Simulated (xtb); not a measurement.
Here is a job for xtb.
```
$ xtb mol.xyz --gfn 2 --chrg -1 --opt vtight --json

# file mol.xyz
5

C     -0.43272863     0.58103411     0.01086514
S     -0.45125023    -1.22479040     0.01272018
H      0.85247063    -1.32253714    -0.00903958
H     -0.04706087     1.01000724     0.89236858
H      0.05054420     1.04259261    -0.83765396
```

Question: What HOMO-LUMO gap does xtb 6.7.1 with GFN2-xTB give?

Answer: 3.84 eV

Question: Give the total energy at the end of the optimisation at the level GFN2-xTB.

Answer: -191.1885 eV
